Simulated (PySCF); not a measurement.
Compounds:
1. `COC(=O)CCOC(C)=O`, C6H10O4
2. `C[SiH](C)/C=C/C(=O)O`, C5H10O2Si
3. SMILES C#Cc1cc([SiH3])ccp1, C7H7PSi
4. `CCOC1=CC=CO1`, C6H8O2
5. SMILES C#C[Si@](F)([SiH3])P, C2H6FPSi2
6. `F[SiH2]C#C[SiH2]P`, C2H6FPSi2
7. `Clc1cocn1`, C3H2ClNO
8. SMILES C=CC(C=C)/C=C/C(F)(F)F, C8H9F3
9. `C(F)(F)=C(F)[C@]12CC[C@H](C1)C2`, C8H9F3

Calculated, not measured (PySCF): coordinates at the GFN2-xTB level, PBE0/pcSseg-1 with gauge-including orbitals. Isolated molecule, non-relativistic, averaged over atoms made equivalent by symmetry, fast rotation or ring inversion, one conformer.

Shifts are taken against calculated references (same method and geometry level): 1H and 13C against TMS. Acid and N–H amide carbonyl carbons lie up to 10 ppm further downfield in solution (hydrogen bonding). Shifts are as computed. Against solution values, carbons near 30 ppm lie about +3 ppm off and those near 130 ppm about +5 ppm; carbons on Cl a further +6 ppm. Of 1211 compounds with measured shifts, 218 miss one by over three times the rms of a fit or turn the order of signals round; such compounds aren't used in these exercises. Carbons bonded to Cl come out too deshielded. OH and NH positions are gas-phase values without hydrogen bonding to other molecules.

Q: Which show a 1H signal below 0.7 ppm from a carbon-bound hydrogen?

A: 2 (0.25: hydrogen on a methyl carbon bonded to Si).

Q: Which show a 13C signal below 10 ppm?

A: 2 (-2.6: methyl carbon bonded to Si).

Q: Which give exactly 3 13C signals?

A: 7 (δ 153.8, 145.2, 140.7).

Time and hardware: 9 timed runs behind this (PBE0/pcSseg-1 NMR shielding; inputs of 8 to 20 atoms) took 7.2 s to 1.8 min of wall time each (median 41 s), on one thread of various AMD EPYC, Arm Neoverse and Intel Xeon processors (where recorded). Some hosts were shared with other jobs, which can slow a run.
